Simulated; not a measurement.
Effect of the nuclear size on neutral oganesson, [Rn] 5f14 6d10 7s2 7p6. Method: Dirac Kohn-Sham, BLYP, spin-unpolarised, spherical densities, finite nucleus; Fermi nuclear charge, rms radius 6.14 fm; computed with a radial shooting solver on a logarithmic mesh with Libxc functionals. The rms radius is varied about that value; shifts are against it.

rms radius (fm),total energy shift (eV),density at nucleus (e/bohr^3),1s1/2 shift (meV),2s1/2 shift (meV),6s1/2 shift (meV),6p1/2 shift (meV),7s1/2 shift (meV),7p1/2 shift (meV),7p3/2 shift (meV)
5.1842,-1480,7.315e+07,-506000,-117000,-677,-131,-119,-16.0,4.49
5.7548,-588,6.539e+07,-202000,-46400,-270,-52.6,-47.2,-6.39,1.80
6.1352,0,6.104e+07,0.000,0.000,0.000,0.000,0.000,0.000,0.000
6.3499,331,5.883e+07,113000,26100,152,29.6,26.5,3.61,-1.01
7.4113,1960,4.981e+07,671000,154000,893,176,156,21.4,-6.01

Slopes of the eigenvalues against <r^2> in GHz/fm^2, as finite differences over the two radii next to the reference (eigenvalue slopes, not the field-shift constants of lines): 1s1/2 1.06e+07, 2s1/2 2430000, 6s1/2 14100, 6p1/2 2760, 7s1/2 2470, 7p1/2 336, 7p3/2 -94.3.

Run times: 5 timed runs behind this took 0.17 s of wall time each, on one thread (processor not recorded).
